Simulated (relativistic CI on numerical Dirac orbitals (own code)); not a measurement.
## Slater and spin-orbit integrals, Mt LXXIII

These numbers are calculated, not measured: Dirac-Coulomb-Breit CI, KLI orbitals optimised for each configuration, model QED, unscaled Slater integrals (own radial code, finite nucleus).

Slater integrals F^k, G^k are unscaled and averaged over j, outside the closed core [Ar] 3d10; ζ comes from projecting the Hamiltonian with its Breit term on Σ l·s of the shell.

- 4s²4p⁶4d: ζ(4d) = 461230 cm⁻¹; <r>(4d) = 0.2395, <r^2>(4d) = 0.06582 (bohr units).
- 4s²4p⁶4f: ζ(4f) = 104150 cm⁻¹; <r>(4f) = 0.2177, <r^2>(4f) = 0.05324 (bohr units).
- 4s²4p⁵4d²: ζ(4p) = 4.2242e+06, F^2(4d,4d) = 412630, F^4(4d,4d) = 281140, F^2(4p,4d) = 410780, G^1(4p,4d) = 499950, G^3(4p,4d) = 320800, ζ(4d) = 460450 cm⁻¹; <r>(4p) = 0.2379, <r^2>(4p) = 0.06469, <r>(4d) = 0.2395, <r^2>(4d) = 0.06583 (bohr units).

Question: Give the Racah parameters of the d shell in 4s²4p⁵4d².

Answer: B = F²/49 − 5F⁴/441 = 5233 cm⁻¹ and C = 35F⁴/441 = 22313 cm⁻¹.

Averages of the first 10 configurations, taken without configuration mixing, which lowers the lowest level and can move excited configurations by several eV; other configurations of the list can lie among them:

```csv
Configuration,Parity,States,Average energy above the lowest level (eV)
4s²4p⁶4d,even,10,88.1
4s²4p⁶4f,odd,14,516.9
4s²4p⁵4d²,odd,270,736.6
4s²4p⁵4d4f,even,840,1161.2
4s4p⁶4d²,even,90,1491.1
4s4p⁶4d4f,odd,280,1915.8
4s²4p⁶5s,even,2,1519.3
4s²4p⁶5p,odd,6,1860.8
4p⁶4d³,even,120,2902.6
4p⁵4d⁴,odd,1260,3546.3
```

Time and hardware: the calculation behind this took 1.5 s (wall time) on one thread of Arm Neoverse V2. The host was shared with other jobs.
